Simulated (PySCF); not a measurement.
## C₃H₄O, SMILES `[CH2]C([CH2])=O` (charge 0, multiplicity 3)

Method: B3LYP-D3(BJ)/def2-TZVP (PySCF).

```
Property                                        Result
-----------------------------  -----------------------
highest occupied spin orbital                 -6.64 eV
dipole moment                                0.584 e·Å
total energy                               -5222.53 eV
cost                           roughly 80 core-seconds
```

Bonded distances (Å): C1–C2 1.432, C1–H5 1.080, C1–H6 1.081, C2–C3 1.432, C2–O4 1.265, C3–H7 1.081, C3–H8 1.080. Angles (°): C2–C1–H5 118.5, C2–C1–H6 122.0, H5–C1–H6 119.5, C1–C2–C3 121.8, C1–C2–O4 119.1, C3–C2–O4 119.1, C2–C3–H7 122.0, C2–C3–H8 118.5, H7–C3–H8 119.5.
Charge 0, spin multiplicity 3.
